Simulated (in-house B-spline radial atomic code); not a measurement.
Settings and results of a run for Rf VIII (Rf7+). Method: Dirac-Kohn-Sham LDA VWN5, spherical fractional occupations, Fermi nucleus of rms radius 5.95324 fm. Calculated with a radial B-spline atomic code at the basis-set limit.

Command:
```bash
python run_scf.py task.json out
```
Settings (nuclear radius in fm, mass in u):
```
Z                104
configuration    [Rn] 5f11
hamiltonian      dirac
method           lda,vwn
spin_polarised   False
nucleus          fermi
rms_radius       5.95324
atomic_mass      267.12179
speed_of_light   137.035999084
```

Output (hartree, bohr):
```
 radial grid: 67 intervals, B-splines of order 8, outer radius 24.9351 bohr

 iter        energy (Eh)    residual
    1      -38643.845493    2.62e+00
    2      -38665.533183    9.87e-01
    3      -38681.430448    2.31e-01
    4      -38682.135960    6.76e-02
    5      -38682.202826    3.06e-02
    6      -38682.212375    3.68e-03
    7      -38682.212481    1.88e-03
    8      -38682.212579    1.10e-04
    9      -38682.212579    1.59e-06
   10      -38682.212579    4.43e-08

 total energy                    -38682.21258
 kinetic                           51298.0897
 electron-nucleus                -103166.9960
 Hartree                           13769.5847
 exchange-correlation               -582.8911

 first-order corrections (not in the total)
   Gaunt                            66.4422
   retardation                      -6.8754
   frequency dependence             -1.7976
   self-energy                      59.2757
   Uehling                         -18.2459
   Wichmann-Kroll                    1.0964
   recoil                            0.0416

 orbital      occ     eigenvalue          <r>       <r^2>       <1/r>       <r^4>       r_max    small
 1s1/2      2.000     -5773.8513    0.0112549  0.00018164     155.645 9.91476e-08    0.006364  1.71e-01
 2s1/2      2.000     -1135.9477    0.0462807   0.0026156     40.6449 1.25248e-05      0.0398  4.13e-02
 2p1/2      2.000     -1102.8524    0.0366344    0.001737     40.8463 6.80191e-06     0.02713  4.17e-02
 2p3/2      4.000      -838.8587    0.0486418  0.00288863     26.3059 1.64697e-05     0.03778  3.32e-02
 3s1/2      2.000      -300.4397     0.121478   0.0170709     14.5153 0.000446086      0.1134  1.44e-02
 3p1/2      2.000      -284.6802      0.11304   0.0150733     14.4782 0.000366852      0.1039  1.44e-02
 3p3/2      4.000      -221.9484      0.13447   0.0210646     10.6057 0.000695201      0.1247  1.19e-02
 3d3/2      4.000      -197.0985     0.115072   0.0155505     10.5121 0.000425648     0.09486  1.18e-02
 3d5/2      6.000      -185.4361     0.121131   0.0171031     9.84658 0.000505237      0.1002  1.12e-02
 4s1/2      2.000       -84.6472     0.261385   0.0773519     6.22151  0.00856103      0.2511  5.49e-03
 4p1/2      2.000       -77.1654     0.257564   0.0757551     6.12715  0.00840314      0.2457  5.40e-03
 4p3/2      4.000       -59.8229     0.297874    0.100828     4.79918    0.014719      0.2847  4.41e-03
 4d3/2      4.000       -48.0337     0.290424   0.0971596     4.63181    0.014396      0.2709  4.20e-03
 4d5/2      6.000       -45.0318     0.301678    0.104595     4.39538   0.0166097      0.2814  3.98e-03
 5s1/2      2.000       -22.9898     0.524819    0.308286     2.85575     0.13235       0.506  1.98e-03
 5p1/2      2.000       -19.7953     0.537372    0.324648     2.74883    0.149073      0.5137  1.88e-03
 5p3/2      4.000       -15.0884     0.619477    0.430845      2.2358    0.262651      0.5895  1.49e-03
 4f5/2      6.000       -29.4910     0.282544     0.09252     4.16927    0.014668      0.2326  3.64e-03
 4f7/2      8.000       -28.6373     0.287853    0.095874     4.08089    0.015685      0.2371  3.55e-03
 5d3/2      4.000       -10.3980      0.66683    0.504288     2.02671    0.375813      0.6176  1.27e-03
 5d5/2      6.000        -9.7013     0.693187    0.544722     1.93073    0.438892      0.6405  1.19e-03
 6s1/2      2.000        -6.3126      1.09649     1.33692     1.25117     2.48912       1.028  5.49e-04
 6p1/2      2.000        -5.2394      1.17883     1.54927      1.1496     3.38956       1.091  4.74e-04
 6p3/2      4.000        -4.2976      1.37125     2.09061    0.951007     6.12232       1.271  3.57e-04
 5f5/2      4.714        -4.3521     0.857546    0.858983     1.51851     1.25637      0.7214  7.75e-04
 5f7/2      6.286        -4.2259     0.876331    0.897083      1.4825     1.37185      0.7353  7.46e-04
```

Run time, properties included: 2.7 s on 1 thread of Intel(R) Xeon(R) Platinum 8375C CPU @ 2.90GHz, on a shared host.

For the Dirac Hamiltonian the kinetic term is c α·p + (β - 1)c².
